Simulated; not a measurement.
Gas-phase electronic energies from the program, PBE0-D4/def2-TZVP geometries. CBS: MP2 limit from def2 TZ/QZ plus the TZ coupled-cluster correction, frozen cores. This one scheme is used for every species. For Ga outer-core shells are correlated without core-valence functions, which leaves a few kJ/mol of doubt a bond. Scalar relativity is left out up to krypton. Each species was taken in one conformer, which may not be the lowest.

Reaction (ligand exchange at a Ga–Cl bond): `[CH3][Ga]([SiH3])[Cl]` + H₂S → `[CH3][Ga]([SiH3])[SH]` + HCl

```tsv
level	ΔE (kJ/mol)
CCSD/def2-TZVPP	31.3
HF/CBS(def2)	47.0
```

Q: What does CCSD(T)/CBS give? (An estimate is asked.)

A: the program gave: +28.9 kJ/mol. The listed levels differ from it by 2.4, 18.1 kJ/mol.

Largest T1 diagnostic among the species: 0.013.

In def2-TZVPP, CCSD(T) changes the Hartree–Fock value by −17.7 kJ/mol (the triples alone add −2.6 kJ/mol) and MP2 changes it by −18.6 kJ/mol. The D4 term adds −3.1 kJ/mol with B3LYP and −1.8 kJ/mol with PBE0; it sums over pairs of atoms, weighted by their polarisabilities, and B3LYP, whose exchange is more repulsive, gets the larger term.

B3LYP here is the variant with VWN-RPA as its local correlation; programs differ in this.

CCSD(T)/CBS has its own doubt, a few kJ/mol and more with outer-core shells, so smaller differences from it don't rank the levels.

Wall-clock times of runs on species here (2 to 11 atoms): PBE0-D4/def2-TZVPP single point (4 runs), 0.2 to 3.3 s each; CCSD(T)/def2-TZVPP single point (4 runs), 0.25 s to 2.3 min each. They ran on 2 to 4 threads of Arm Neoverse V2 or Intel Xeon Platinum 8581C (where recorded). Some hosts were shared, so the times are rough. The program was a development build.
